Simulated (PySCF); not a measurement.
# Working with the constants of HAt

RHF-CCSD(T) constants of HAt, ¹Σ⁺ (singlet), closed shell (PySCF, scalar-relativistic core potentials, basis sets H def2-SVP, At def2-SVP with ECP60; masses 1.0078 and 209.9871 u):

```
ωe              : 2134.1 cm⁻¹
ωexe            : 37.2 cm⁻¹
Be              : 5.7858 cm⁻¹
αe              : 0.150 cm⁻¹
D (centrifugal) : 0.000170 cm⁻¹
De to H + At    : 2.87 eV
```

(1) Give the band origin of the fundamental and the first lines of its P and R branches.

(2) Near which J would the R branch turn back, without centrifugal distortion?

Correlated steps freeze 4 core orbitals. Correlated levels converge slowly with the basis: in double zeta they bind strong bonds too weakly, by up to about 1 eV, and carry superposition errors of some tenths. Spin–orbit coupling is left out, which matters for elements this heavy, above all for dissociation energies. Where the molecule has an RHF reference, its open-shell atoms are computed with UHF.

## Answers

(1) ν0 = ωe − 2ωexe = 2059.7 cm⁻¹, B0 = 5.7108, B1 = 5.5608 cm⁻¹.

| J″ | P(J″) − ν0 | R(J″) − ν0 |
| --- | --- | --- |
| 0 |  | 11.121 |
| 1 | -11.421 | 21.938 |
| 2 | -23.138 | 32.446 |
| 3 | -35.146 | 42.643 |
| 4 | -47.443 | 52.523 |
| 5 | -60.023 | 62.083 |
| 6 | -72.883 | 71.318 |

(2) At J ≈ (B0 + B1)/(2(B0 − B1)) − 1 ≈ 37.
